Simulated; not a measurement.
Question: Charge is removed step by step from the 7s down level of neutral rutherfordium, starting from [Rn] 5f14 6d2 7s(up 1, down 1). All-electron calculation, scalar-relativistic Kohn-Sham, BLYP, spin-polarised, spherical densities, finite nucleus; open shells are filled with parallel spins first (spin-orbit coupling, left out, can overturn this in heavy ions); Fermi nuclear charge, rms radius 5.95 fm (estimated from 0.836 A^(1/3) + 0.57 fm). Program: a radial shooting solver on a logarithmic mesh with Libxc functionals. At the starting occupation the eigenvalue is -5.275 eV. Estimate the energy to remove one whole electron from this level, the eigenvalue at the end, and how far E(n) bends from a straight line.

Answer: Delta-SCF 8.116 eV; final eigenvalue -11.065 eV; the deviation from the straight line is -0.731 eV at 0.5 electron removed, the largest on the grid computed. Slater's transition state (half an electron removed) gives 8.087 eV. Integrating minus the eigenvalue over the occupation (Janak's theorem) gives 8.121 eV. In this scalar-relativistic scheme the density is built from large components alone, so the theorem holds only approximately. The mean slope of the eigenvalue, de/dn, is 5.79 eV per electron.

Run times: 9 timed runs behind this needed 0.31 to 0.33 s of wall time each (median 0.32 s), on one thread (processor not recorded).
